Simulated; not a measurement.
Consider the formal exchange of groups at the Si–C bond: `B[SiH2]COC` + `C[SiH2]N` → `B[SiH2][SiH](C)N` + `COC`.

Calculated with an electronic-structure code (gas phase, PBE0-D4/def2-TZVP geometries, no zero-point term in ΔE). CCSD(T)/CBS adds triple-zeta CCSD(T) − MP2 to the extrapolated MP2 energy (def2 sets, frozen cores). DFT in def2-TZVPP. B3LYP here is the variant with VWN-RPA as its local correlation; programs differ in this. Each species was taken in one conformer, which may not be the lowest.

Is it downhill or uphill in electronic energy at CCSD(T)/CBS, and by how much? (An estimate is asked.)

The calculation gave: Downhill: ΔE = -0.24 eV.

What do these levels give: r2SCAN-D4, PBE0-D4, B3LYP-D4, ωB97X-V, PBE, r2SCAN, B3LYP, HF/def2-TZVPP, SCS-MP2/def2-TZVPP, CCSD/def2-TZVPP, HF/CBS(def2), CCSD/CBS(def2)? (Estimate.)

The calculation gave: r2SCAN-D4 -0.36, PBE0-D4 -0.38, B3LYP-D4 -0.29, ωB97X-V -0.23, PBE -0.41, r2SCAN -0.35, B3LYP -0.23, HF/def2-TZVPP -0.06, SCS-MP2/def2-TZVPP -0.16, CCSD/def2-TZVPP -0.21, HF/CBS(def2) -0.05, CCSD/CBS(def2) -0.21 eV.

Largest T1 diagnostic among the species: 0.014.

From PBE to PBE0 (25 % exact exchange), in def2-TZVPP and without D4, ΔE moves by +0.06 eV. The D4 term adds −0.06 eV with B3LYP and −0.04 eV with PBE0; it sums over pairs of atoms, weighted by their polarisabilities, and B3LYP, whose exchange is more repulsive, gets the larger term. In def2-TZVPP, CCSD(T) changes the Hartree–Fock value by −0.18 eV (the triples alone add −0.04 eV) and MP2 changes it by −0.14 eV.

Wall times of runs on species here (9 to 15 atoms): PBE0-D4/def2-TZVPP single point (4 runs), 1.1 to 3.6 s each; r2SCAN-D4/def2-TZVPP single point (4 runs), 2 to 6 s each; PBE0-D4/def2-TZVP relaxation (4 runs), 6 to 72 s each; CCSD(T)/def2-TZVPP single point (4 runs), 17 s to 4.7 min each. They ran on 2 to 4 threads of AMD EPYC 9R45 or Arm Neoverse V1 (where recorded). Some hosts were shared with other jobs. The program was a development build.
